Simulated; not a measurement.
All-electron atom: the aluminium ion Al4+ in 2s2 2p5 3d2 (not the ground configuration). Calculated with a radial shooting solver on a logarithmic mesh with Libxc functionals: scalar-relativistic Kohn-Sham, XLYP, spin-polarised, spherical densities, finite nucleus; open shells are filled with parallel spins first; Fermi nuclear charge, rms radius 3.061 fm.

Normalised radial functions P(r) = r R(r), r in bohr:

r,2s down,2p down
0.004858,0.1297,0.0024
0.005477,0.1450,0.0030
0.006127,0.1607,0.0037
0.006908,0.1792,0.0047
0.007726,0.1981,0.0058
0.008711,0.2204,0.0073
0.009744,0.2429,0.0090
0.01099,0.2692,0.0114
0.01229,0.2956,0.0141
0.01385,0.3261,0.0177
0.0155,0.3564,0.0218
0.01747,0.3908,0.0274
0.01954,0.4244,0.0337
0.02204,0.4618,0.0421
0.02465,0.4975,0.0518
0.02779,0.5358,0.0644
0.03108,0.5709,0.0788
0.03505,0.6067,0.0976
0.0392,0.6371,0.1187
0.0442,0.6647,0.1460
0.04983,0.6851,0.1788
0.05574,0.6955,0.2152
0.06284,0.6947,0.2611
0.07029,0.6801,0.3112
0.07925,0.6467,0.3733
0.08864,0.5964,0.4397
0.09995,0.5191,0.5199
0.1118,0.4233,0.6032
0.126,0.2942,0.7009
0.141,0.1491,0.7988
0.159,-0.0311,0.9086
0.1778,-0.2187,1.0127
0.2005,-0.4344,1.1217
0.2242,-0.6416,1.2162
0.2528,-0.8588,1.3037
0.2828,-1.0458,1.3667
0.3188,-1.2164,1.4083
0.3566,-1.3365,1.4183
0.4021,-1.4135,1.3948
0.4497,-1.4313,1.3397
0.5071,-1.3911,1.2467
0.5717,-1.2938,1.1229
0.6395,-1.1606,0.9863
0.721,-0.9861,0.8265
0.8064,-0.8088,0.6741
0.9093,-0.6203,0.5178
1.017,-0.4590,0.3862
1.147,-0.3123,0.2670
1.283,-0.2042,0.1784
1.446,-0.1197,0.1077
1.617,-0.0669,0.0623
1.824,-0.0325,0.0317
2.04,-0.0150,0.0153
2.3,-0.0058,0.0063
2.572,-0.0021,0.0025
2.9,-0.0006,0.0008
3.244,-0.0002,0.0002
3.658,0.0000,0.0001
4.091,0.0000,0.0000
4.613,0.0000,0.0000
5.16,0.0000,0.0000
5.818,0.0000,0.0000

2s down: eigenvalue -233.13 eV, 1 radial node at r = 0.156 bohr, <r> = 0.536 bohr, 90 % of the charge inside 0.836 bohr. 2p down: eigenvalue -204.53 eV, 0 radial nodes, <r> = 0.468 bohr, 90 % of the charge inside 0.774 bohr.

Timing: the calculation behind this took 0.7 s (wall time) on one thread (processor not recorded).
